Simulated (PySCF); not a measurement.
**Finite-field polarisability of S⁻ (sulfur, charge -1)**

[Ne] 3s2 3p5, 2P determinant. Computed with PySCF 2.14 in aug-cc-pVQZ-DK (7s6p4d3f2g, 84 functions), with the spin-free X2C one-electron Hamiltonian (Gaussian nucleus). Frozen: [Ne]. Energy changes in a uniform field (μhartree):

```json
{"axis": "x", "F (au)": "0.0024", "HF": "-101.399", "MP2": "-111.824", "CCSD": "-109.986", "CCSD(T)": "-113.187"}
{"axis": "x", "F (au)": "0.0048", "HF": "-405.784", "MP2": "-447.573", "CCSD": "-440.239", "CCSD(T)": "-453.079"}
{"axis": "y", "F (au)": "0.002", "HF": "-96.989", "MP2": "-108.605", "CCSD": "-105.556", "CCSD(T)": "-109.717"}
{"axis": "y", "F (au)": "0.004", "HF": "-388.333", "MP2": "-434.882", "CCSD": "-422.697", "CCSD(T)": "-439.389"}
```

By symmetry the remaining axis equals y.

Task: Derive α along x at CCSD(T) from the two fields.

Result: With ΔE = −αF²/2 − γF⁴/24, α = −(16 ΔE(F) − ΔE(2F))/(6F²) = 39.29 bohr³.

Task: And the mean polarisability at each level?

Result: The components xx, yy, zz at CCSD(T) are 39.29, 54.84, 54.84, the third axis being equal by symmetry to one of the two computed. Means: HF 44.05, MP2 49.13, CCSD 47.90, CCSD(T) 49.66 bohr³.

The polarisability of an anion needs two sets of diffuse s and p functions; this basis lacks them, so these values show the method and not the converged property.
